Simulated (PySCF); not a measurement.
CNO, charge -1, singlet, at a GFN2-xTB geometry (a state made from the parent by changing its charge). Base run: CAMB3LYP/def2-SVP (PySCF).

Here is a job for PySCF.
```python
from pyscf import gto, scf, dft

mol = gto.M(
    atom='''
N    -0.000000   -0.000000   -1.240961
C    -0.000000   -0.000000   -0.072743
O     0.000000    0.000000    1.140398
''',
    basis='def2-svp',
    charge=-1,
    spin=0,
    verbose=4,
    symmetry=True,
)

mf = dft.RKS(mol)
mf.xc = 'camb3lyp'
mf.kernel()
mf.analyze()
```

Each row names what was changed in the base input (with any setting that the change needs).

```tsv
change	ΔE vs base (mEh)	point group used	SCF cycles
base	0.000	Coov	9
symmetry = off	0.000	C1	9
symmetry_subgroup = C2v	0.000	C2v	9
```
